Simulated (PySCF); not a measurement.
Si(H)(F)(Br)(NH2) (BrFH₃NSi), SMILES N[SiH](F)Br. Heavy atoms are numbered as in [SiH:1]([NH2:2])([F:3])[Br:4]. Hydrogens are named by the atom that carries them.

The structure is a stationary point at PBE0-D3(BJ)/def2-SVP. This is a generated structure with no PubChem entry under its InChIKey; it may be hypothetical. One conformer was computed; it need not be the lowest.

These are M06-2X/def2-TZVP (PySCF) values and carry that method's errors.

ESP charges are fitted to the potential on shells at 1.4 to 2.0 van der Waals radii. Atomic charges (e), one atom of each kind:

| atom | IAO | meta-Löwdin | ESP fit | Mulliken |
|---|---|---|---|---|
| Si1 (SiH) | [?] | 1.16 | 0.63 | 0.71 |
| N2 (NH2) | [?] | -0.75 | -1.06 | -0.66 |
| F3 | -0.56 | -0.52 | -0.27 | -0.33 |
| Br4 | -0.27 | -0.27 | -0.15 | -0.24 |
| H on Si1 | [?] | -0.12 | -0.04 | -0.01 |
| H on N2 | 0.28 | 0.25 | 0.45 | 0.26 |

**Question.** What belongs in the gaps? (The exact figures need the calculation; the answer reports its results.)

**Answer.** 
- Si1 (SiH), IAO: 1.30
- N2 (NH2), IAO: -0.88
- H on Si1, IAO: -0.15

Computed Mayer and Wiberg (Löwdin basis) orders of the bonds:
```
bond     Mayer  Wiberg
-------  -----  ------
Si1–N2    1.21    1.61
Si1–F3    1.06    1.68
Si1–Br4   1.14    1.77
```
